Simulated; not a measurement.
Series MgMeX: binding per atom (eV) at several levels, gas phase, relaxed structures. Core potentials for I in the def2 sets, no spin–orbit coupling. Binding counts from free atoms in the multiplicity of their measured ground term, without zero-point energy. A dash marks a value that wasn't run or was left out as unsound. The structures are stationary points that may keep the symmetry of their start. Correlated methods freeze inner cores and use unrestricted references for open shells.

```csv
species,state,geometry,HF/STO-3G,PBE-D4/def2-TZVP,PBE0-D4/def2-TZVP,HSE06-D4/def2-TZVP,MP2/def2-TZVP,CCSD(T)/def2-TZVPP
MgMeF (CH3FMg),singlet,PBE-D4/def2-TZVP,3.33,3.49,3.42,3.42,3.40,3.37
MgMeI (CH3IMg),singlet,PBE-D4/def2-TZVP,–,3.09,3.06,3.07,3.00,2.99
MgMeCl (CH3ClMg),singlet,r2SCAN-D4/def2-TZVP,3.72,3.27,3.24,3.25,3.18,3.17
MgMeH (CH4Mg),singlet,PBE-D4/def2-TZVP,–,2.94,2.92,2.92,2.81,2.88
MgMe(OH) (CH4MgO),singlet,PBE0-D4/def2-TZVP,3.11,3.46,3.39,3.39,3.36,3.35
MgMe(NH2) (CH5MgN),singlet,B3LYP-D4/def2-TZVP,3.14,3.31,3.25,–,3.15,3.18
MgMe(CCH) (C3H4Mg),singlet,PBE-D4/def2-TZVP,3.82,3.96,3.88,3.88,3.83,3.78
MgMe(vinyl) (C3H6Mg),singlet,PBE-D4/def2-SVP,3.73,3.76,3.71,–,3.60,3.61
MgMe(SMe) (C2H6MgS),singlet,PBE-D4/def2-SVP,3.52,3.49,3.45,–,3.34,3.36
MgMeEt (C3H8Mg),singlet,PBE-D4/def2-SVP,3.75,3.64,3.60,3.60,3.49,3.52
```

Timing: 111 timed runs behind this (inputs of 6 to 12 atoms) took 0.05 s to 7.7 min of wall time each (median 2.9 s), on 2 to 4 threads of various AMD EPYC, Arm Neoverse and Intel Xeon processors. The hosts were shared with other jobs. The program was a development build.
